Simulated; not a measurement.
Computed order of ionisation of uranium. At each step one electron was removed from each of the four highest sub-shells of the ion before, moves of one valence electron (up to charge 6) and mostly the configuration listed by NIST too were tried, and the lowest configuration was kept. Method: scalar-relativistic Kohn-Sham, LDA (Slater exchange, Perdew-Wang correlation), spin-polarised, spherical densities, finite nucleus; Fermi nuclear charge, rms radius of each element as measured or else 0.836 A^(1/3) + 0.57 fm; computed with a radial shooting solver on a logarithmic mesh with Libxc functionals. Open shells are filled with parallel spins first.

[
 {"species": "U", "lowest configuration found": "[Rn] 5f4 7s2", "NIST configuration": "[Rn] 5f3 6d1 7s2 lies 0.414 eV higher", "margin to the next tried (eV)": "0.414", "IE (eV)": "5.990", "NIST IE (eV)": "6.194", "kind": "exp."},
 {"species": "U+", "lowest configuration found": "[Rn] 5f4 7s1", "NIST configuration": "[Rn] 5f3 7s2 lies 0.300 eV higher", "margin to the next tried (eV)": "0.300", "IE (eV)": "11.932", "NIST IE (eV)": "11.6", "kind": "exp."},
 {"species": "U2+", "lowest configuration found": "[Rn] 5f4", "NIST configuration": "same", "margin to the next tried (eV)": "1.035", "IE (eV)": "20.340", "NIST IE (eV)": "19.8", "kind": "exp."},
 {"species": "U3+", "lowest configuration found": "[Rn] 5f3", "NIST configuration": "same", "margin to the next tried (eV)": "4.829", "IE (eV)": "33.526", "NIST IE (eV)": "37", "kind": "exp."},
 {"species": "U4+", "lowest configuration found": "[Rn] 5f2", "NIST configuration": "same", "margin to the next tried (eV)": "8.486", "IE (eV)": "48.116", "NIST IE (eV)": "46", "kind": "theory"},
 {"species": "U5+", "lowest configuration found": "[Rn] 5f1", "NIST configuration": "same", "margin to the next tried (eV)": "12.449", "IE (eV)": "63.859", "NIST IE (eV)": "62", "kind": "semi-emp."},
 {"species": "U6+", "lowest configuration found": "[Rn]", "NIST configuration": "same", "margin to the next tried (eV)": "14.116", "IE (eV)": "92.801", "NIST IE (eV)": "89", "kind": "theory"},
 {"species": "U7+", "lowest configuration found": "[Hg] 6p5", "NIST configuration": "same", "margin to the next tried (eV)": "29.465", "IE (eV)": "106.09", "NIST IE (eV)": "101", "kind": "theory"},
 {"species": "U8+", "lowest configuration found": "[Hg] 6p4", "NIST configuration": "same", "margin to the next tried (eV)": "30.364", "IE (eV)": "119.53", "NIST IE (eV)": "116", "kind": "theory"},
 {"species": "U9+", "lowest configuration found": "[Hg] 6p3", "NIST configuration": "same", "margin to the next tried (eV)": "31.332", "IE (eV)": "136.41", "NIST IE (eV)": "129", "kind": "theory"},
 {"species": "U10+", "lowest configuration found": "[Hg] 6p2", "NIST configuration": "same", "margin to the next tried (eV)": "28.927", "IE (eV)": "150.76", "NIST IE (eV)": "158", "kind": "theory"},
 {"species": "U11+", "lowest configuration found": "[Hg] 6p1", "NIST configuration": "same", "margin to the next tried (eV)": "30.650", "IE (eV)": "165.18", "NIST IE (eV)": "173", "kind": "theory"},
 {"species": "U12+", "lowest configuration found": "[Hg]", "NIST configuration": "same", "margin to the next tried (eV)": "32.637", "IE (eV)": "214.51", "NIST IE (eV)": "210", "kind": "theory"},
 {"species": "U13+", "lowest configuration found": "[Xe] 4f14 5d10 6s1", "NIST configuration": "same", "margin to the next tried (eV)": "72.301", "IE (eV)": "232.57", "NIST IE (eV)": "227", "kind": "theory"}
]

Reference values: NIST Atomic Spectra Database (exp. = measured, semi-emp. = semi-empirical, theory = theoretical value adopted there). Open shells are spherical and high-spin; term and fine-structure splittings are not resolved. Spin-orbit splitting is averaged out at the scalar-relativistic level. Tried without a valid solution: [Rn] 5f5 7s1.

Beside tabulated values, note that scalar-relativistic runs lack spin-orbit coupling.

Run times: 15 timed runs behind this took 0.4 to 0.75 s of wall time each (median 0.49 s), on one thread (processor not recorded).
